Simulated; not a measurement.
Db+, 104 electrons, occupied as [Rn] 5f14 6d4 (not the ground configuration). Method: Dirac Kohn-Sham, PBEsol, spin-unpolarised, spherical densities, point nucleus; open shells are shared between the two j in proportion to 2j + 1; computed with a radial shooting solver on a logarithmic mesh with Libxc functionals.

X-ray form factor f0, the Fourier transform of the density (f0(0) = 104):

sin(theta)/lambda (1/angstrom),f0 (electrons)
0.05,102.773
0.1,99.521
0.15,95.105
0.2,90.220
0.25,85.259
0.3,80.432
0.4,71.593
0.5,64.083
0.6,57.840
0.8,48.302
1,41.450
1.25,35.117
1.5,30.125
2,22.311

The run behind this took 0.22 s on one thread (processor not recorded).
